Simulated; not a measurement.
The erbium ion Er3+, 65 electrons, occupied as [Xe] 4f11.

Calculated with a radial shooting solver on a logarithmic mesh with Libxc functionals: scalar-relativistic Kohn-Sham, exchange-only r2SCAN, spin-polarised, spherical densities, finite nucleus; open shells are filled with parallel spins first (spin-orbit coupling, left out, can overturn this in heavy ions); meta-GGA in the generalised Kohn-Sham scheme; Fermi nuclear charge, rms radius 5.2516 fm.

Energy parts (hartree):
part                   energy
total             -13080.9345
kinetic            14184.1667
electron-nucleus  -32032.1845
Hartree             5040.3030
exchange            -273.2197

Orbitals (lengths in bohr, moments of r in powers of bohr; r(max) is where P^2 peaks; r(90%) holds 90 % of the orbital's charge):
orbital,occ.,eigenvalue (hartree),r(90%),<r^2>,r(max),<1/r>
1s up,1,-2112.255,0.0369,0.0005681,0.01286,77.54
1s down,1,-2112.255,0.0369,0.0005681,0.01286,77.54
2s up,1,-356.7159,0.134,0.008833,0.07320,18.07
2s down,1,-356.7157,0.134,0.008833,0.07320,18.07
2p up,3,-315.5183,0.125,0.007190,0.05957,16.67
2p down,3,-315.5179,0.125,0.007190,0.05957,16.67
3s up,1,-81.22356,0.330,0.05790,0.2070,6.673
3s down,1,-81.15660,0.330,0.05785,0.2069,6.677
3p up,3,-68.62297,0.336,0.05836,0.2037,6.227
3p down,3,-68.55590,0.335,0.05829,0.2037,6.231
3d up,5,-52.82801,0.317,0.04880,0.1666,5.892
3d down,5,-52.77650,0.317,0.04872,0.1665,5.896
4s up,1,-17.22966,0.729,0.2911,0.4740,2.807
4s down,1,-17.08333,0.729,0.2912,0.4740,2.806
4p up,3,-13.05598,0.782,0.3295,0.4953,2.572
4p down,3,-12.91077,0.782,0.3297,0.4952,2.571
4d up,5,-7.43460,0.874,0.3929,0.5117,2.274
4d down,5,-7.29008,0.875,0.3940,0.5116,2.272
5s up,1,-3.05500,1.77,1.699,1.103,1.076
5s down,1,-2.99006,1.79,1.736,1.111,1.062
5p up,3,-2.04683,2.08,2.291,1.249,0.9140
5p down,3,-2.00259,2.10,2.349,1.260,0.9000
4f up,7,-1.29823,1.29,0.7433,0.5065,1.719
4f down,4,-1.16780,1.34,0.7943,0.5079,1.693

The highest occupied level is 4f down at -31.777 eV. Summed over all electrons, <r^2> = 33.24 bohr^2, which gives a Langevin (diamagnetic) susceptibility term of -26.3 x 10^-6 cm^3/mol. The density falls to 0.001 e/bohr^3 at r = 3.12 bohr. Spin moment in Bohr magnetons: 3. The electron density at the nucleus is 9.193e+05 e/bohr^3 (large components only).

Run time: the calculation behind this took 0.26 s on one thread (processor not recorded).
